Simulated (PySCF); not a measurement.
Method: PySCF with B3LYP-D3(BJ)/def2-TZVP // r2SCAN-D4/def2-SVP. Isolated molecules, 0 K electronic values unless said otherwise. One relaxed conformer stands for a flexible species; it need not be the lowest. B3LYP has the VWN-RPA correlation part, as in Gaussian. 

Reference species: [W(F)4(CH3)2] (neutral, multiplicity 1).

```
Item             Result
-------------  --------
HOMO–LUMO gap   4.60 eV
HOMO           -8.49 eV
```

Changed species: [W(F)5(CH3)] (1 of 6 F replaced by CH3; the reference has 2 of 6 F replaced by CH3).

Problem. Give the shifts of the HOMO–LUMO gap and HOMO.

Solution. the HOMO–LUMO gap rises by 0.57 eV, to 5.17 eV; the HOMO falls by 1.12 eV, to -9.61 eV.
